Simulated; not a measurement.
Calculated with an electronic-structure code (gas phase, PBE0-D4/def2-TZVP geometries, no zero-point term in ΔE). CCSD(T)/CBS adds triple-zeta CCSD(T) − MP2 to the extrapolated MP2 energy (def2 sets, frozen cores). This one scheme is used for every species. DFT in def2-TZVPP. B3LYP here is the variant with VWN-RPA as its local correlation; programs differ in this. For Ge outer-core shells are correlated without core-valence functions, which leaves a few kJ/mol of doubt a bond. Scalar relativity is left out up to krypton. Each species was taken in one conformer, which may not be the lowest.

Consider the formal exchange of groups at a B–O bond: `OB(O)[O][GeH3]` + `C=O` → `O=CB(O)O` + `[OH][GeH3]`.

`OB(O)[O][GeH3]`:

Cartesian coordinates in Å:
```
O 1.325 0.876 0.352
B -0.005 1.044 0.072
O -0.524 2.311 0.046
O -0.787 -0.039 -0.176
Ge -0.177 -1.725 -0.159
H 1.776 1.708 0.509
H -1.461 2.306 -0.160
H 0.908 -1.872 -1.234
H 0.362 -2.045 1.241
H -1.416 -2.565 -0.492
```

`C=O`:

Cartesian coordinates in Å:
```
C 0.002 0.004 0.001
O -0.533 -1.015 -0.321
H 0.316 0.765 -0.742
H 0.215 0.246 1.062
```

`O=CB(O)O`:

Cartesian coordinates in Å:
```
O 1.835 0.664 0.573
C 1.193 -0.250 0.104
B -0.390 -0.069 -0.093
O -1.118 -1.081 -0.615
O -0.934 1.111 0.279
H 1.711 -1.192 -0.179
H -2.054 -0.875 -0.693
H -0.243 1.692 0.625
```

`[OH][GeH3]`:

Cartesian coordinates in Å:
```
O 1.069 -0.756 -0.409
Ge -0.368 0.086 0.226
H 1.564 -0.223 -1.034
H -1.003 -0.922 1.188
H -1.322 0.441 -0.930
H 0.059 1.373 0.959
```

**Question.** Is it downhill or uphill in electronic energy at CCSD(T)/CBS, and by how much? (An estimate is asked.)

**Answer.** The program gave: Uphill: ΔE = +124.5 kJ/mol.

**Question.** What do these levels give: BLYP-D4, B97M-V, r2SCANh-D4, r2SCAN0-D4, CAM-B3LYP-D4, ωB97M-V, revPBE, BLYP, B3LYP, LC-ωPBE, MP2/def2-TZVPP, SCS-MP2/def2-QZVPP? (Best estimate.)

**Answer.** Computed: BLYP-D4 118.1, B97M-V 127.9, r2SCANh-D4 125.6, r2SCAN0-D4 128.4, CAM-B3LYP-D4 126.4, ωB97M-V 123.6, revPBE 108.2, BLYP 114.6, B3LYP 121.5, LC-ωPBE 119.4, MP2/def2-TZVPP 128.4, SCS-MP2/def2-QZVPP 127.7 kJ/mol.

Largest T1 diagnostic among the species: 0.015.

At CCSD(T), def2-SVP lies +13.4 kJ/mol from the extrapolated value and def2-TZVPP +3.1 kJ/mol. From r2SCAN to r2SCAN0 (25 % exact exchange), in def2-TZVPP and without D4, ΔE moves by +4.6 kJ/mol.

Wall times of runs on species here (4 to 10 atoms): BLYP-D4/def2-TZVPP single point (4 runs), 0.35 to 1.2 s each; LC-wPBE/def2-TZVPP single point (2 runs), 0.4 to 1.5 s each; r2SCAN0-D4/def2-TZVPP single point (4 runs), 0.7 to 2.4 s each; B97M-V/def2-TZVPP single point (4 runs), 1.1 to 4.3 s each; MP2/def2-QZVPP single point (2 runs), 8 to 13 s each; PBE0-D4/def2-TZVP vibrational analysis (4 runs), 4 to 63 s each. They ran on 2 to 4 threads of Intel Xeon 6975P-C (where recorded). Some hosts were shared with other jobs. The program was a development build.
